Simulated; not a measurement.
`CC(I)CI` + `[NH2][Zn][OH]` → `C[O][Zn][NH2]` + `ICCI`  (substitution at a C–C bond)

Calculated with an electronic-structure code (gas phase, PBE0-D4/def2-TZVP geometries, no zero-point term in ΔE). CCSD(T)/CBS is the MP2 limit (def2-TZVPP, def2-QZVPP) plus CCSD(T) − MP2 in def2-TZVPP, frozen cores. Functionals use def2-TZVPP. B3LYP here is the variant with VWN-RPA as its local correlation; programs differ in this. Elements past krypton have def2 core potentials. For I outer-core shells are correlated without core-valence functions, which leaves a few kJ/mol of doubt a bond. Scalar relativity is left out up to krypton. One conformer a species, not always the lowest.

`CC(I)CI`:

```xyz
11

C    -1.054   -0.438    0.659
C    -0.207    0.513   -0.147
I     0.109    2.342    0.993
C     1.165    0.016   -0.502
I     1.058   -1.643   -1.884
H    -1.243   -1.342    0.072
H    -0.549   -0.729    1.582
H    -2.013    0.011    0.918
H    -0.731    0.869   -1.033
H     1.759    0.761   -1.022
H     1.707   -0.360    0.363
```

`[NH2][Zn][OH]`:

```xyz
6

N    -0.317   -1.383    0.249
Zn    0.114    0.373    0.165
O     0.563    2.078    0.327
H     0.312   -2.018   -0.224
H    -1.260   -1.623   -0.024
H     0.588    2.573   -0.493
```

`C[O][Zn][NH2]`:

Z-matrix (Å, degrees):
```
C
O 1 1.398
H 1 1.099 2 112.9
H 1 1.096 2 108.8 3 -118.9
H 1 1.099 2 112.9 3 122.3
Zn 2 1.768 1 126.2 3 -61.1
N 6 1.810 2 171.6 1 -180.0
H 7 1.011 6 116.0 2 -115.9
H 7 1.011 6 116.0 2 116.1
```

`ICCI`:

Cartesian coordinates in Å:
```
I -0.939 -1.070 2.058
C -0.394 -0.635 0.020
C 0.394 0.635 -0.020
I 0.939 1.070 -2.058
H 0.175 -1.496 -0.321
H -1.331 -0.568 -0.526
H -0.175 1.496 0.321
H 1.331 0.568 0.526
```

```
   level  ΔE (kcal/mol)
  PBE-D4           16.8
  B97M-V           16.7
B3LYP-D4           15.7
   B3LYP           13.6
```

What does CCSD(T)/CBS give? (Estimate.)

The program gave: +19.0 kcal/mol. The listed levels differ from it by -2.2, -2.3, -3.3, -5.4 kcal/mol.

What do rigid-rotor, harmonic-oscillator terms from PBE0-D4/def2-TZVP frequencies (298.15 K, 1 bar) make of the CCSD(T)/CBS value? (Estimate.)

The program gave: ΔZPE = +0.1 kcal/mol, ΔH = +19.3 kcal/mol, ΔS = 15 J/(mol·K), ΔG = +18.2 kcal/mol.

Largest T1 diagnostic among the species: 0.017.

Leaving LDA and LC-ωPBE aside and taking each functional with its dispersion term where it has one, the values, not all of them listed here, spread over 2.4 kcal/mol, from BLYP-D4 to PBE-QIDH. LDA lies +3.0 kcal/mol from PBE without D4. At CCSD(T), def2-SVP lies −5.7 kcal/mol from the extrapolated value and def2-TZVPP −1.1 kcal/mol. From BLYP to BHLYP (50 % exact exchange), in def2-TZVPP and without D4, ΔE moves by +1.1 kcal/mol.

CCSD(T)/CBS has its own doubt, a few kJ/mol and more with outer-core shells, so smaller differences from it don't rank the levels.

Wall-clock times of runs on species here (6 to 11 atoms): BLYP-D4/def2-TZVPP single point (4 runs), 0.65 to 3.5 s each on 2 to 4 threads, plus one NVIDIA H100 GPU for one of the runs; PBE0-D4/def2-TZVPP single point (4 runs), 0.9 to 3.2 s each on 2 to 4 threads, plus one NVIDIA H100 GPU for one of the runs; MP2/def2-QZVPP single point (2 runs), 6.5 to 11 s each on 2 to 4 threads, plus one NVIDIA H100 GPU for one of the runs; PBE0-D4/def2-TZVP vibrational analysis (4 runs), 33 s to 2.3 min each on 2 to 4 threads, plus one NVIDIA H100 GPU for one of the runs. They ran on various AMD EPYC and Intel Xeon processors (where recorded). Some hosts and some GPUs were shared, and the program was a development build.
